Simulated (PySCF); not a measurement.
Compound: C4GeN4.
Atom-mapped SMILES: `[N:1]#[C:2][Ge:3]([C:4]#[N:5])([C:6]#[N:7])[C:8]#[N:9]`

The closed-shell ground state was solved at several levels (PySCF, density fitting, gas phase). Geometry: GFN2-xTB; no solvent, vibrations or thermal averaging. Relativistic effects, spin–orbit coupling among them, are left out although an element past zinc is present. The dipole stays under 0.02 D at every level.

```tsv
level	basis functions	total energy (Eh)	HOMO (eV)	LUMO (eV)	gap (eV)
PBE0/pcSseg-1	177	-2447.3926	-11.44	-2.76	8.68
B3LYP/pcJ-1 (pcSseg-1 on Ge)	257	-2448.1900	-11.15	-2.95	8.20
```

Estimate the row for PBE0/def2-SVPD, a basis of 198 functions; the other rows only guide the guess.

Total energy -2447.1175 Eh, HOMO -11.47 eV, LUMO -2.77 eV, gap 8.70 eV.

Over all these levels, which gives the widest orbital gap and which the narrowest?

PBE0/def2-SVPD (global hybrid, 25 % exact exchange) has the widest, 8.70 eV, and B3LYP/pcJ-1 (pcSseg-1 on Ge) (global hybrid, 20 % exact exchange) the narrowest, 8.20 eV. Functional and basis both differ between the two, so the spread mixes both effects.

Run times: 3 timed runs behind this (inputs of 9 atoms) needed 26 to 68 s of wall time each, on one thread (processor not recorded). Among them: PBE0/pcSseg-1 NMR shielding, 26 s; TDDFT PBE0/def2-SVPD, 35 s. The times give a sense of scale, and aren't a controlled comparison.
